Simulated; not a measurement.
Q: These are the eigenvalues of the occupied orbitals of an atom or ion with whole-number occupations (eV). Calculated with a radial shooting solver on a logarithmic mesh with Libxc functionals: Dirac Kohn-Sham, XLYP, spin-unpolarised, spherical densities, point nucleus.

orbital  eigenvalue
1s1/2     -142597.5
2s1/2     -27519.82
2p1/2     -26588.78
2p3/2     -20730.25
3s1/2     -7130.339
3p1/2     -6710.496
3p3/2     -5330.973
3d3/2     -4695.572
3d5/2     -4431.077
4s1/2     -1906.918
4p1/2     -1713.872
4p3/2     -1339.413
4d3/2     -1041.749
4d5/2     -975.4265
4f5/2     -583.0647
4f7/2     -564.6483
5s1/2     -444.6195
5p1/2     -365.3609
5p3/2     -268.5459
5d3/2     -154.5867
5d5/2     -140.3968
6s1/2      -72.4034
6p1/2      -49.4434
6p3/2      -35.3287
5f5/2      -17.6324
5f7/2      -15.8073

Which element is it, and in what charge state? The configuration may be excited. Open shells, if any, fill j = l - 1/2 first.

A: Z = 100, fermium, charge +2: Fm2+ in [Hg] 5f14 6p4. The list shows which subshells hold electrons but not how many an open one holds; the 1s level, -5240.4 hartree, gives Z - s = 102.4 by -(Z - s)^2/2, which with screening and relativity narrows Z to a few neighbours, and the depths of the outer levels then fix element, charge and occupations together.

Run time: the run behind this took 0.29 s of wall time on one thread (processor not recorded).
